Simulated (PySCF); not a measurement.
## Electric field gradients and quadrupole coupling constants

Species: C7H7N.
Numbering: `[N:1]#[C:2][CH2:3][C:4]#[C:5][CH:6]1[CH2:7][CH2:8]1` (hydrogens: H9, H10 on C3; H11 on C6; H12, H13 on C7; H14, H15 on C8)

Cartesian coordinates in Å at the GFN2-xTB level; atoms count from 1:
```
atom  x, y, z in Å
N1     3.519    0.506   -1.556
C2     3.132   -0.017   -0.617
C3     2.624   -0.675    0.566
C4     1.182   -0.493    0.639
C5    -0.006   -0.335    0.676
C6    -1.420   -0.141    0.716
C7    -2.188   -0.101   -0.580
C8    -1.992    1.155    0.204
H9     3.108   -0.242    1.449
H10    2.869   -1.741    0.512
H11   -1.901   -0.601    1.572
H12   -3.167   -0.554   -0.599
H13   -1.630   -0.218   -1.496
H14   -1.300    1.889   -0.181
H15   -2.834    1.577    0.731
```

Field gradients from the B3LYP/pcJ-1 density (PySCF, non-relativistic), principal values in atomic units, ordered |Vxx| ≤ |Vyy| ≤ |Vzz|:

| atom | Vxx | Vyy | Vzz |
| --- | --- | --- | --- |
| N1 | 0.4811 | 0.4894 | -0.9705 |

Q: Find the asymmetry η = (Vxx − Vyy)/Vzz and the couplings χ = eQV/h (234.96 MHz × Q in barn × V in au), with Q(14N) = 0.02044 b.

A: 
```json
{"atom": "N1", "environment": "nitrile nitrogen", "nucleus": "14N", "η": "0.01", "χzz (MHz)": "-4.661", "χxx (MHz)": "2.311", "χyy (MHz)": "2.350"}
```

The gradient is axial or nearly so (η below 0.05) at N1. The tensor is traceless: Vxx + Vyy + Vzz = 0.

Q: What is Vzz at N1 in SI units (1 au = 9.71736 × 10²¹ V/m²)?

A: -0.9705 au = -9.431 × 10²¹ V/m².

Q: And the gradient at the other heavy atoms, for which no coupling is worked out here?

A: 
```tsv
atom	environment	Vzz (au)	η
C2	nitrile carbon	-0.351	0.01
C3	sp3 carbon next to a nitrile	0.158	0.81
C4	alkyne carbon	-0.147	0.62
C5	alkyne carbon	-0.261	0.03
C6	propargylic carbon	0.211	0.79
C7	three-membered-ring carbon	0.193	0.10
C8	three-membered-ring carbon	0.194	0.10
```

Q: What couplings would deuterons (Q(2H) = 0.00286 b) have in place of the hydrogens, at this geometry?

A: 
```tsv
atom	bonded to	bond length (Å)	Vzz (au)	η	χzz (kHz)
H9	C3	1.096	0.2807	0.04	189
H10	C3	1.096	0.2807	0.04	189
H11	C6	1.084	0.3068	0.11	206
H12	C7	1.079	0.3183	0.07	214
H13	C7	1.079	0.3154	0.08	212
H14	C8	1.079	0.3152	0.08	212
H15	C8	1.079	0.3183	0.07	214
```

Geometry: GFN2-xTB; no solvent, vibrations or thermal averaging. GFN2-xTB bond lengths can be off by several hundredths of an ångström, more for odd bonds, and the gradients follow them. These gradients aren't converged with respect to the basis.

Run time: the B3LYP/pcJ-1 indirect spin-spin coupling run behind this (15 atoms in its input) took 81 s (wall time) on one thread of Arm Neoverse V2, with a peak memory of 1.1 GiB. The host was shared with other jobs.
